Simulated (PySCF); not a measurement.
Cartesian coordinates in Å; atom numbers follow the order of the lines, from 1:
```xyz
13

C    -1.3679    0.9651   -0.8615
C    -0.4915    0.2214   -0.1868
C    -0.9058   -0.7893    0.8371
C     0.9357    0.3827   -0.4405
F     1.2721    1.3052   -1.3694
C     1.9622   -0.2603    0.1236
F     1.8718   -1.2020    1.0537
F     3.2347   -0.0379   -0.1777
H    -2.4251    0.8657   -0.6930
H    -1.0589    1.6886   -1.5954
H    -0.4804   -0.5504    1.8098
H    -1.9881   -0.8046    0.9238
H    -0.5631   -1.7838    0.5586
```

PySCF 2.14 calculation with shielding tensors at PBE0/pcSseg-1 (GIAO) and geometry: GFN2-xTB; no solvent model, no relativistic terms, one averaged value for each set of equivalent atoms, one conformer.

Referencing at the same level of theory: ¹³C against TMS.

Task: Do the ¹³C shifts follow the atomic charges (in e)? Tabulate both.

Result: 
| atoms | hybridisation | δ (ppm) | σ para (ppm) | Hirshfeld | IAO | Mulliken | ESP-fitted |
| --- | --- | --- | --- | --- | --- | --- | --- |
| C6 | sp2 | 169.0 | -232 | +0.15 | +0.50 | +0.55 | +0.39 |
| C4 | sp2 | 139.9 | -203 | +0.04 | +0.19 | +0.23 | -0.09 |
| C2 | sp2 | 138.9 | -214 | -0.01 | -0.00 | -0.51 | +0.29 |
| C1 | sp2 | 120.2 | -184 | -0.11 | -0.32 | -0.03 | -0.55 |
| C3 | sp3 | 21.9 | -81 | -0.12 | -0.43 | -0.12 | -0.55 |

Correlation coefficients of δ with charge over these carbons: Hirshfeld +0.79, IAO +0.82, Mulliken +0.38, ESP-fitted +0.75; with the paramagnetic shielding -1.00. Among the 4 sp2 carbons alone: Hirshfeld +0.98, IAO +0.97, Mulliken +0.61, ESP-fitted +0.84. With so few points, grouped by hybridisation, these coefficients are fragile. Charge is one influence among several: hybridisation and low-lying excitations act through the paramagnetic term.

Shifts are as computed. Against solution values, carbons near 30 ppm lie about +3 ppm off and those near 130 ppm about +5 ppm. Of 1309 compounds with measured shifts, 239 miss one by over three times the rms of a fit or turn the order of signals round; such compounds aren't used in these exercises.

Timing: the PBE0/pcSseg-1 NMR shielding run behind this (13 atoms in its input) took 9.7 s (wall time) on one thread of AMD EPYC 9R45, with a peak memory of 0.73 GiB. The host was shared with other jobs, which can slow a run.
